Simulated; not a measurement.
Tm2+, 67 electrons, occupied as [Xe] 4f13 (the NIST ground configuration).

Calculated with a radial shooting solver on a logarithmic mesh with Libxc functionals: Dirac Kohn-Sham, PBE, spin-unpolarised, spherical densities, point nucleus; open shells fill j = l - 1/2 first.

Energy parts (hartree):
| part | energy |
|---|---|
| total | -13581.4999 |
| kinetic | 15042.0978 |
| electron-nucleus | -33633.7050 |
| Hartree | 5296.7083 |
| exchange-correlation | -286.6010 |

Orbitals (lengths in bohr, moments of r in powers of bohr; r(max) is where P^2 peaks):
1s1/2: occ. 2; eigenvalue (hartree) -2176.802; <r^2> 0.0005483; r(max) 0.01261; <r> 0.02001; small-component weight 6.69e-02
2s1/2: occ. 2; eigenvalue (hartree) -367.4757; <r^2> 0.008455; r(max) 0.07206; <r> 0.08429; small-component weight 1.50e-02
2p1/2: occ. 2; eigenvalue (hartree) -350.2510; <r^2> 0.006089; r(max) 0.05403; <r> 0.07008; small-component weight 1.50e-02
2p3/2: occ. 4; eigenvalue (hartree) -314.2266; <r^2> 0.007305; r(max) 0.06035; <r> 0.07746; small-component weight 1.38e-02
3s1/2: occ. 2; eigenvalue (hartree) -82.99067; <r^2> 0.05570; r(max) 0.2035; <r> 0.2205; small-component weight 4.84e-03
3p1/2: occ. 2; eigenvalue (hartree) -75.41925; <r^2> 0.05147; r(max) 0.1912; <r> 0.2103; small-component weight 4.78e-03
3p3/2: occ. 4; eigenvalue (hartree) -67.81215; <r^2> 0.05827; r(max) 0.2043; <r> 0.2241; small-component weight 4.42e-03
3d3/2: occ. 4; eigenvalue (hartree) -54.91126; <r^2> 0.04577; r(max) 0.1611; <r> 0.1973; small-component weight 4.31e-03
3d5/2: occ. 6; eigenvalue (hartree) -53.24894; <r^2> 0.04765; r(max) 0.1648; <r> 0.2016; small-component weight 4.20e-03
4s1/2: occ. 2; eigenvalue (hartree) -16.77167; <r^2> 0.2800; r(max) 0.4647; <r> 0.4978; small-component weight 1.56e-03
4p1/2: occ. 2; eigenvalue (hartree) -13.72815; <r^2> 0.2920; r(max) 0.4665; <r> 0.5062; small-component weight 1.48e-03
4p3/2: occ. 4; eigenvalue (hartree) -12.01202; <r^2> 0.3298; r(max) 0.4946; <r> 0.5382; small-component weight 1.34e-03
4d3/2: occ. 4; eigenvalue (hartree) -7.00948; <r^2> 0.3714; r(max) 0.4963; <r> 0.5653; small-component weight 1.15e-03
4d5/2: occ. 6; eigenvalue (hartree) -6.69742; <r^2> 0.3864; r(max) 0.5054; <r> 0.5766; small-component weight 1.12e-03
4f5/2: occ. 6; eigenvalue (hartree) -0.66779; <r^2> 0.8499; r(max) 0.4934; <r> 0.7896; small-component weight 6.74e-04
4f7/2: occ. 7; eigenvalue (hartree) -0.62375; <r^2> 0.9014; r(max) 0.4989; <r> 0.8096; small-component weight 6.55e-04
5s1/2: occ. 2; eigenvalue (hartree) -2.49443; <r^2> 1.706; r(max) 1.093; <r> 1.230; small-component weight 3.11e-04
5p1/2: occ. 2; eigenvalue (hartree) -1.67381; <r^2> 2.190; r(max) 1.193; <r> 1.387; small-component weight 2.43e-04
5p3/2: occ. 4; eigenvalue (hartree) -1.46249; <r^2> 2.554; r(max) 1.282; <r> 1.498; small-component weight 2.09e-04
5d3/2: occ. 0; eigenvalue (hartree) -0.50145; <r^2> 6.796; r(max) 1.842; <r> 2.399; small-component weight 7.83e-05
5d5/2: occ. 0; eigenvalue (hartree) -0.48806; <r^2> 7.146; r(max) 1.896; <r> 2.461; small-component weight 7.40e-05
6s1/2: occ. 0; eigenvalue (hartree) -0.55354; <r^2> 11.93; r(max) 2.932; <r> 3.267; small-component weight 4.75e-05

The highest occupied level is 4f7/2 at -16.973 eV. Summed over all electrons, <r^2> = 36.66 bohr^2, which gives a Langevin (diamagnetic) susceptibility term of -29 x 10^-6 cm^3/mol.

Timing: the run behind this took 0.2 s of wall time on one thread (processor not recorded).
